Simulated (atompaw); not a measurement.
## Plane-wave convergence, PAW (atompaw) potential for osmium (Os)

osmium (Os), PAW, made with atompaw 4.2.0.5 (LDA (PW92), scalar-relativistic). Core [Kr] 4d10 4f14, reference 5s2 5p6 5d6.5 6s1.5 6p0. Waves: 5s (bound): rc 1.55 bohr; 6s (bound): rc 2.50 bohr; 5p (bound): rc 1.50 bohr; 6p (bound, empty): rc 2.50 bohr; 5d (bound): rc 2.50 bohr; 5d channel at 0.8 Ry: rc 2.50 bohr. Local part: troulliermartins scheme with l = 3 at -0.5 Ry, radius 2.10 bohr. Core correction: smooth core density matched at 1.40 bohr. Augmentation charge: sinc compensation charge, radius 2.25 bohr; PAW radius 2.50 bohr; waves and projectors: custom polynom gramschmidtortho.

The pseudo-atom Hamiltonian at the reference potential is diagonalised in spherical Bessel functions j_l(qr) that vanish at 20 bohr, with q² up to the cutoff. All-electron valence levels (Ry): 5s -6.6613, 6s -0.4429, 5p -3.6693, 6p -0.0915, 5d -0.4163.

Task: How do the lowest levels (Ry) of each channel move with the cutoff, and are there ghosts?

Result:

```
cutoff (Ry)     s #1     s #2    s #3     p #1     p #2    p #3     d #1    f #1    f #2  Σ f·Δε (mRy)
          8  -5.7507  -0.4420  0.0088  -0.0981   0.0519  0.1712  -0.2802  0.1133  0.2386       24133.6
         12  -6.5352  -0.4427  0.0087  -2.5488  -0.0913  0.0530  -0.4088  0.1133  0.2386        7023.7
         18  -6.6562  -0.4429  0.0087  -3.5588  -0.0914  0.0530  -0.4151  0.1133  0.2386         681.0
         25  -6.6603  -0.4429  0.0087  -3.6627  -0.0915  0.0530  -0.4160  0.1133  0.2386          43.3
         35  -6.6609  -0.4429  0.0087  -3.6682  -0.0915  0.0530  -0.4162  0.1133  0.2386           7.4
         45  -6.6612  -0.4429  0.0087  -3.6688  -0.0915  0.0530  -0.4163  0.1133  0.2386           3.3
         55  -6.6613  -0.4429  0.0087  -3.6692  -0.0915  0.0530  -0.4163  0.1133  0.2386           0.8
         70  -6.6613  -0.4429  0.0087  -3.6692  -0.0915  0.0530  -0.4163  0.1133  0.2386           0.2
        400  -6.6613  -0.4429  0.0087  -3.6693  -0.0915  0.0530  -0.4163  0.1133  0.2386           0.0
```

Result: no extra level below or beside the all-electron valence levels (s, p, d, f tested); 10 mRy is reached at 30 Ry and 1 mRy at 55 Ry.

Time and hardware: the atompaw run behind this needed 14 s of wall time on one thread (processor not recorded).
